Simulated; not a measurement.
Reaction (redistribution): `C[N](C)[Hf]([NH2])([OH])[Cl]` + `C#C[SiH2]CC` → `C#[C][Hf]([OH])([Cl])[N](C)C` + `CC[SiH2]N`

Gas-phase electronic energies from the program, PBE0-D4/def2-TZVP geometries. CCSD(T)/CBS adds triple-zeta CCSD(T) − MP2 to the extrapolated MP2 energy (def2 sets, frozen cores). Functionals use def2-TZVPP. B3LYP here is the variant with VWN-RPA as its local correlation; programs differ in this. Elements past krypton have def2 core potentials. For Hf outer-core shells are correlated without core-valence functions, which leaves a few kJ/mol of doubt a bond. Each species was taken in one conformer, which may not be the lowest.

```tsv
level	ΔE (kcal/mol)	difference from CCSD(T)/CBS
PBE-D4	5.2	1.4
r2SCAN-D4	4.3	0.5
PBE0-D4	4.5	0.7
B3LYP-D4	4.5	0.7
ωB97X-V	4.2	0.4
ωB97M-V	3.7	-0.1
B2PLYP	3.6	-0.2
PBE	5.0	1.2
r2SCAN	4.2	0.4
PBE0	4.3	0.5
B3LYP	4.1	0.3
HF/def2-TZVPP	2.0	-1.8
MP2/def2-TZVPP	3.0	-0.8
SCS-MP2/def2-TZVPP	2.9	-0.9
CCSD/def2-TZVPP	3.2	-0.6
CCSD(T)/def2-TZVPP	3.1	-0.7
HF/def2-QZVPP	1.9	-1.9
MP2/def2-QZVPP	3.4	-0.4
SCS-MP2/def2-QZVPP	3.2	-0.6
HF/CBS(def2)	1.8	-2.0
MP2/CBS(def2)	3.7	-0.1
CCSD/CBS(def2)	3.9	0.1
CCSD(T)/CBS	3.8	0
```

Largest T1 diagnostic among the species: 0.015.

In def2-TZVPP, CCSD(T) changes the Hartree–Fock value by +1.1 kcal/mol (the triples alone add −0.1 kcal/mol) and MP2 changes it by +1.0 kcal/mol.

CCSD(T)/CBS has its own doubt, a few kJ/mol and more with outer-core shells, so smaller differences from it don't rank the levels.

Wall-clock times of runs on species here (13 to 16 atoms): PBE0-D4/def2-TZVPP single point (4 runs), 2.7 to 3.9 s each on 2 to 4 threads, plus one NVIDIA H100 GPU for 2 of the runs; PBE0-D4/def2-TZVP vibrational analysis (3 runs), 2.2 to 3.7 min each on 2 to 4 threads, plus one NVIDIA H100 GPU for 2 of the runs. They ran on various AMD EPYC and Arm Neoverse processors. The hosts and some GPUs were shared with other jobs. The program was a development build.
